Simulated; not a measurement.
The numbers below are computed, except where a source is named.
Kinetic energies: the exact non-interacting value of the Kohn-Sham orbitals and orbital-free approximations, as 100 (|E| - |E exact|)/|E exact|, negative where the magnitude is too small. Species: Rf3+ [Rn] 5f14 7s1; Am2+ [Rn] 5f7; La3+ [Xe]; Cd+ [Kr] 4d10 5s1. Level of theory: non-relativistic Kohn-Sham, PBE, spin-polarised, spherical densities, point nucleus (a radial shooting solver on a logarithmic mesh with Libxc functionals). Every spin shell is full or empty, so the densities are truly spherical. Functionals are evaluated on that one density, not self-consistently.

functional          Rf3+     Am2+     La3+      Cd+
exact (hartree)  34334.0  27694.4  8219.31  5464.50
Thomas-Fermi       -4.23    -4.35    -5.14    -5.35
von Weizsacker    -67.60   -66.59   -60.16   -57.88
TF + vW           +28.17   +29.06   +34.70   +36.77
TF + vW/9          -0.63    -0.64    -0.71    -0.67
TF + vW/5          +2.25    +2.33    +2.83    +3.07
LC94               +0.04    +0.04    +0.03    +0.08
APBEK              +0.06    +0.06    +0.07    +0.13
revAPBEK           +0.18    +0.19    +0.24    +0.32
Perdew 92          -0.62    -0.63    -0.70    -0.66
Thakkar            -0.84    -0.81    -0.66    -0.55
Pearson            -0.75    -0.77    -0.92    -0.92
LKT               +14.43   +14.93   +18.22   +19.50
PG1               +11.22   +11.62   +14.27   +15.33
DePristo-Kress     -0.19    -0.19    -0.15    -0.08
Ernzerhof          -0.45    -0.45    -0.45    -0.38

Cost: 4 timed runs behind this took 0.41 to 0.67 s of wall time each, on one thread (processor not recorded).
